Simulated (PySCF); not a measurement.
15N chemical shifts

- coordinates at the GFN2-xTB level
- shieldings: GIAO PBE0/pcSseg-1
- code: PySCF 2.14
- no solvent, relativity neglected, single conformer, fast rotation and ring inversion assumed for equivalent nuclei

Shieldings were converted by a linear fit to measured shifts: 15N (scatter 6.3 ppm rms vs CH3NO2, solution or neat liquid). A few per cent of atoms miss by over 2 rms, more outside the fitted compound classes.

Problem. Give the 15N shifts of `Nc1cccs1`, `Cc1ccns1`.

Solution. 
```json
{"compound": "Nc1cccs1", "environment": "aniline-type nitrogen", "δ (ppm)": "-330.2"}
{"compound": "Cc1ccns1", "environment": "pyridine-type nitrogen of an azole", "δ (ppm)": "-75.9"}
```

Problem. Match the shifts -59.6, -83.5, -118.5, -333.1 ppm to `Nc1ccsc1`, `Cc1cncs1`, `CC/C(=C/C#N)C(=O)O`, `N#CCP1CCCCCC1`.

Solution. -59.6: Cc1cncs1 (pyridine-type nitrogen of an azole); -83.5: CC/C(=C/C#N)C(=O)O (nitrile nitrogen); -118.5: N#CCP1CCCCCC1 (nitrile nitrogen); -333.1: Nc1ccsc1 (aniline-type nitrogen).

Time and hardware: 6 timed runs behind this (PBE0/pcSseg-1 NMR shielding; inputs of 11 to 24 atoms) needed 9.2 to 53 s of wall time each (median 12 s), on one thread of Arm Neoverse V2 (where recorded). Some hosts were shared with other jobs.
